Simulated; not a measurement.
Input (RPA@PBE/cc-pVQZ):

Input:
```yaml
crystal:
  periodic: [false, false, false]
  atoms:
    - {symbol: C, position_ang: [-1.98288766, 0.98117133, 0.68826476]}
    - {symbol: C, position_ang: [-0.90202812, -0.09139298, 0.54358122]}
    - {symbol: C, position_ang: [-1.49109793, -1.37583751, -0.07774596]}
    - {symbol: C, position_ang: [0.26697941, 0.41210505, -0.23211992]}
    - {symbol: C, position_ang: [1.54914016, -0.32291454, -0.28102756]}
    - {symbol: O, position_ang: [2.60393628, 0.58720319, -0.59563491]}
    - {symbol: H, position_ang: [-2.37274956, 1.26721978, -0.29203707]}
    - {symbol: H, position_ang: [-1.58573918, 1.87787162, 1.16627898]}
    - {symbol: H, position_ang: [-2.81971991, 0.61661891, 1.28700740]}
    - {symbol: H, position_ang: [-0.54950916, -0.36179358, 1.54909670]}
    - {symbol: H, position_ang: [-2.32160163, -1.74919410, 0.52602086]}
    - {symbol: H, position_ang: [-1.86412953, -1.17674787, -1.08498130]}
    - {symbol: H, position_ang: [-0.74227335, -2.16663381, -0.14578450]}
    - {symbol: H, position_ang: [0.14635120, 1.24154718, -0.91939504]}
    - {symbol: H, position_ang: [1.73278148, -0.82129651, 0.68308003]}
    - {symbol: H, position_ang: [1.51095113, -1.12252911, -1.04308614]}
    - {symbol: H, position_ang: [3.39351311, 0.07852404, -0.80683588]}
basis:
  gaussian:
    orbitals: cc-pVQZ
hamiltonian:
  xc: pbe
magnetization: {spin_polarized: true, initial_magnetization: 1}
correlation: {method: rpa, electrons: outside_noble_gas}
```

Output:

```
Functional definition: PBE
integrals: 8.05 GiB planned
3829 factors; integrals over basis functions are off by at most 1.1e-3 eV
0.83 GiB of the device are held for the grids
10.21 GiB of device memory are held for the factors and their scratch space
mean field: 10.89 GiB planned
mean field evaluation 1: about -7382.6461 eV, gradient 6.8e1 eV
mean field evaluation 2: about -7382.6452 eV, gradient 6.8e1 eV
mean field evaluation 4: about -7402.2902 eV, gradient 1.5e1 eV
mean field evaluation 8: about -7403.4174 eV, gradient 6.1e-1 eV
mean field evaluation 16: about -7403.4197 eV, gradient 1.4e-3 eV
mean field -7403.41972653 eV, -272.0706567319 hartree, gradient 3.2e-6 eV, S^2 0.753672; 0 other end points of the search recorded, 0 dependent functions left out
6 core orbitals not correlated
reference -7363.63383836 eV, -270.6085523094 hartree; 19, 18 occupied and 635, 636 virtual orbitals, 3829 factors
Total energy: -7416.54397850 eV, -272.5529640957 hartree
```

It need not be the lowest isomer of its formula.
